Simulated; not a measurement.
Reaction (redistribution): `CC[SiH2][SnH3]` + `F[SiH2][SiH3]` → `F[SiH2][SnH3]` + `CC[SiH2][SiH3]`

Gas-phase electronic energies from the program, PBE0-D4/def2-TZVP geometries. CCSD(T)/CBS is the MP2 limit (def2-TZVPP, def2-QZVPP) plus CCSD(T) − MP2 in def2-TZVPP, frozen cores. Functionals use def2-TZVPP. B3LYP here is the variant with VWN-RPA as its local correlation; programs differ in this. Elements past krypton have def2 core potentials. For Sn outer-core shells are correlated without core-valence functions, which leaves a few kJ/mol of doubt a bond. One conformer a species, not always the lowest.

`CC[SiH2][SnH3]`:

Z-matrix (Å, degrees):
```
C
C 1 1.525
H 1 1.093 2 111.6
H 1 1.093 2 111.4 3 -119.8
H 1 1.093 2 111.5 3 120.1
Si 2 1.883 1 113.7 3 61.2
H 2 1.096 1 110.4 3 -177.8
H 2 1.095 1 110.6 3 -60.7
Sn 6 2.564 2 111.6 1 -59.6
H 6 1.491 2 110.0 1 60.6
H 6 1.490 2 110.5 1 179.5
H 9 1.711 6 110.9 2 -55.8
H 9 1.709 6 111.6 2 -175.8
H 9 1.710 6 111.8 2 63.8
```

`F[SiH2][SiH3]`:

Z-matrix (Å, degrees):
```
Si
Si 1 2.343
F 1 1.607 2 109.8
H 1 1.486 2 111.3 3 -119.2
H 1 1.486 2 111.3 3 119.2
H 2 1.489 1 108.2 3 179.8
H 2 1.487 1 110.7 3 60.5
H 2 1.487 1 110.7 3 -60.8
```

`F[SiH2][SnH3]`:

Cartesian coordinates in Å:
```
F 1.702 0.427 -1.591
Si 1.299 0.100 -0.071
Sn -1.255 -0.103 0.102
H 1.975 -1.166 0.313
H 1.819 1.201 0.781
H -2.014 1.356 -0.349
H -1.835 -1.355 -0.901
H -1.690 -0.460 1.715
```

`CC[SiH2][SiH3]`:

Cartesian coordinates in Å:
```
C -1.120 -0.167 -1.496
C 0.030 -1.002 -0.942
Si 1.212 -0.030 0.155
Si 0.120 0.886 2.014
H -0.752 0.679 -2.083
H -1.742 0.241 -0.696
H -1.769 -0.760 -2.146
H -0.355 -1.848 -0.362
H 0.616 -1.436 -1.759
H 1.830 1.081 -0.626
H 2.314 -0.912 0.637
H -0.530 -0.189 2.815
H -0.937 1.849 1.596
H 1.083 1.606 2.891
```

Problem. Is it downhill or uphill in electronic energy at CCSD(T)/CBS, and by how much? (Best estimate.)

Solution. Computed: Uphill: ΔE = +0.06 eV.

Problem. What do these levels give: r2SCAN-D4, PBE0-D4, B3LYP-D4, B2PLYP, r2SCAN, B3LYP, HF/def2-TZVPP, MP2/def2-TZVPP, CCSD/def2-TZVPP, MP2/def2-QZVPP, MP2/CBS(def2), CCSD/CBS(def2)? (Best estimate.)

Solution. The program gave: r2SCAN-D4 0.03, PBE0-D4 0.03, B3LYP-D4 0.03, B2PLYP 0.04, r2SCAN 0.03, B3LYP 0.03, HF/def2-TZVPP 0.03, MP2/def2-TZVPP 0.06, CCSD/def2-TZVPP 0.04, MP2/def2-QZVPP 0.07, MP2/CBS(def2) 0.07, CCSD/CBS(def2) 0.05 eV.

Largest T1 diagnostic among the species: 0.013.

Wall times of runs on species here (8 to 14 atoms): PBE0-D4/def2-TZVPP single point (4 runs), 1.6 to 3.5 s each on 2 to 4 threads, plus one NVIDIA H100 GPU for one of the runs; r2SCAN-D4/def2-TZVPP single point (4 runs), 2.1 to 5.5 s each on 2 to 4 threads, plus one NVIDIA H100 GPU for one of the runs; PBE0-D4/def2-TZVP relaxation (4 runs), 8.5 to 23 s each on 2 to 4 threads, plus one NVIDIA H100 GPU for one of the runs; PBE0-D4/def2-TZVP vibrational analysis (3 runs), 40 s to 3.1 min each on 2 to 4 threads. They ran on AMD EPYC 7R13 or Arm Neoverse V1 (where recorded). Some hosts and some GPUs were shared, so the times are rough. The program was a development build.
